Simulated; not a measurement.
All-electron atom: Bk75+ in [Ar] 3d4.

All-electron calculation, non-relativistic Kohn-Sham, PBE, spin-polarised, spherical densities, point nucleus; open shells are filled with parallel spins first (spin-orbit coupling, left out, can overturn this in heavy ions); relativity is left out, which matters for an element this heavy. Program: a radial shooting solver on a logarithmic mesh with Libxc functionals.

Energy parts (Ry):
| part | energy |
|---|---|
| total | -45542.0519 |
| kinetic | 45539.7614 |
| electron-nucleus | -95517.2969 |
| Hartree | 4932.7271 |
| exchange-correlation | -497.2436 |

Orbitals (lengths in bohr, moments of r in powers of bohr):
1s up: occ. 1; eigenvalue (Ry) -8679.633; <r^4> 2.645e-07
1s down: occ. 1; eigenvalue (Ry) -8679.599; <r^4> 2.645e-07
2s up: occ. 1; eigenvalue (Ry) -1870.924; <r^4> 0.00003967
2s down: occ. 1; eigenvalue (Ry) -1868.423; <r^4> 0.00003958
2p up: occ. 3; eigenvalue (Ry) -1830.077; <r^4> 0.00002444
2p down: occ. 3; eigenvalue (Ry) -1828.290; <r^4> 0.00002435
3s up: occ. 1; eigenvalue (Ry) -748.6146; <r^4> 0.001032
3s down: occ. 1; eigenvalue (Ry) -746.6490; <r^4> 0.001038
3p up: occ. 3; eigenvalue (Ry) -731.3090; <r^4> 0.0008670
3p down: occ. 3; eigenvalue (Ry) -729.0864; <r^4> 0.0008729
3d up: occ. 4; eigenvalue (Ry) -702.4072; <r^4> 0.0005127
3d down: occ. 0; eigenvalue (Ry) -699.3428; <r^4> 0.0005179

The highest occupied level is 3d up at -9556.7 eV. Summed over all electrons, <r^2> = 0.3003 bohr^2, which gives a Langevin (diamagnetic) susceptibility term of -0.238 x 10^-6 cm^3/mol. Virial ratio -V/T = 2.00005. The electron density at the nucleus is 6.575e+05 e/bohr^3. The spin density at the nucleus is -22.31 e/bohr^3 (1s -4.61, 2s -64.72, 3s 47.03). For comparison, the ionisation energy in NIST's Atomic Spectra Database is 9880 eV (theoretical). In exact Kohn-Sham theory the highest level is minus the ionisation energy, but local and semilocal functionals leave it too shallow, through self-interaction and a potential that decays too fast; potentials with the right tail come closer.

The run behind this took 0.1 s of wall time on one thread (processor not recorded).
